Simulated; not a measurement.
All-electron atom: O+ in [He] 2s2 2p3 (the NIST ground configuration). All-electron calculation, non-relativistic Kohn-Sham, B86b exchange with PBE correlation, spin-polarised, spherical densities, point nucleus; open shells are filled with parallel spins first. Program: a radial shooting solver on a logarithmic mesh with Libxc functionals.

Unscreened Slater integrals over Kohn-Sham orbitals (cm^-1). They are taken over the spin-up orbitals.

integral,value
"F0(2p,2p)",186690
"F2(2p,2p)",84917
"F0(2p,2s)",185490
"G1(2p,2s)",112980
"F0(2p,1s)",266230
"G1(2p,1s)",29959
"F0(2s,2s)",185760
"F0(2s,1s)",263090
"G0(2s,1s)",19945
"F0(1s,1s)",1034700

Derived for the open shells (J is the average intra-shell exchange parameter used in DFT+U). 2p: J = F2/5 = 16980 cm^-1.

Cost: the run behind this took 0.07 s on one thread (processor not recorded).
